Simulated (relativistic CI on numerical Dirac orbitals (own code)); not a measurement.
Calculated at this level of theory: Dirac-Coulomb-Breit CI, orbitals from a KLI potential per configuration, model QED, unscaled Slater integrals (own radial code, finite nucleus).

Configuration list (outside the closed core [Kr] 4d10): 4f¹⁴5s²5p⁴, 4f¹⁴5s5p⁵, 4f¹⁴5s²5p³5d, 4f¹⁴5p⁶, 4f¹⁴5s5p⁴5d, 4f¹⁴5s²5p³5f, 4f¹³5s²5p⁵, 4f¹⁴5s5p⁴5f, 4f¹⁴5s²5p³5g, 4f¹⁴5s²5p³6s, 4f¹⁴5p⁵5d, 4f¹⁴5s5p³5d², 4f¹⁴5s5p⁴5g, 4f¹⁴5s²5p²5d5f, 4f¹⁴5s²5p³6p, 4f¹³5s²5p⁴5d, 4f¹⁴5p⁵6s, 4f¹⁴5s5p⁴6s, 4f¹⁴5s²5p³6d, 4f¹⁴5s5p³5d6s, 4f¹⁴5s²5p²5f6s, 4f¹⁴5s²5p²5d², 4f¹⁴5s²5p5d³, 4f¹⁴5s5p²5d³, 4f¹⁴5s²5p5d²5f, 4f¹⁴5s5p²5d²5f, 4f¹⁴5p⁴5d², 4f¹⁴5p³5d³, 4f¹⁴5p³5d²5f, 4f¹³5p⁵5d², 4f¹⁴5s²5p²5d6s, 4f¹⁴5s²5p5d²6s, 4f¹⁴5s5p²5d²6s, 4f¹⁴5s²5p5d5f6s, 4f¹⁴5s5p²5d5f6s, 4f¹⁴5p⁵5f, 4f¹³5p⁶5f, 4f¹⁴5s²5p²6s², 4f¹⁴5s²5p5d6s², 4f¹⁴5s5p²5d6s², 4f¹⁴5s²5p5f6s², 4f¹⁴5s5p²5f6s². Double excitations out of closed p, d and f shells are left out; levels of such configurations are missing from the list, as are those of other unlisted configurations, and high levels can miss mixing partners. These lack a partner that the ground configuration has and come out too high: 4f¹³5s²5p⁴5d, 4f¹⁴5s²5p³5g, 4f¹⁴5s5p⁴5g, 4f¹⁴5s²5p³6p, 4f¹⁴5s²5p³6d.

At this charge energies of transitions that change n are usually good to better than 1 %, and those within a shell (Δn = 0) to a few per cent.

Outline of the computed level scheme of Rn XXI. Lowest level of each configuration: 4f¹⁴5s²5p⁴ ³P2 at 0.000 eV; 4f¹⁴5s²5p³5d ³F°2 at 81.871 eV; 4f¹⁴5s5p⁵ ³P°2 at 87.872 eV; 4f¹³5s²5p⁵ ³F4 at 146.149 eV.

Some strong electric-dipole decays among the lowest 45 levels: 4f¹⁴5s²5p³5d ³D°3 → 4f¹⁴5s²5p⁴ ³P2 (8.5e+11 s⁻¹); 4f¹⁴5s²5p³5d ³S°1 → 4f¹⁴5s²5p⁴ ³P2 (8.3e+11 s⁻¹); 4f¹⁴5s²5p³5d ³P°2 → 4f¹⁴5s²5p⁴ ³P2 (8.0e+11 s⁻¹); 4f¹⁴5s²5p³5d ³D°1 → 4f¹⁴5s²5p⁴ ¹S0 (6.6e+11 s⁻¹); 4f¹⁴5s5p⁵ ¹P°1 → 4f¹⁴5s²5p⁴ ¹D2 (5.5e+11 s⁻¹); 4f¹⁴5s²5p³5d ¹D°2 → 4f¹⁴5s²5p⁴ ³P1 (3.7e+11 s⁻¹); 4f¹⁴5s²5p³5d ¹F°3 → 4f¹⁴5s²5p⁴ ¹D2 (3.2e+11 s⁻¹); 4f¹⁴5s5p⁵ ³P°0 → 4f¹⁴5s²5p⁴ ³P1 (2.8e+11 s⁻¹).

LS names give the leading component of a level, which can be under half, so a name can repeat, a term be missing and a line seem to break the LS rules.

The calculation behind this took 18 s (wall time) on one thread of Arm Neoverse V1. The host was shared with other jobs.
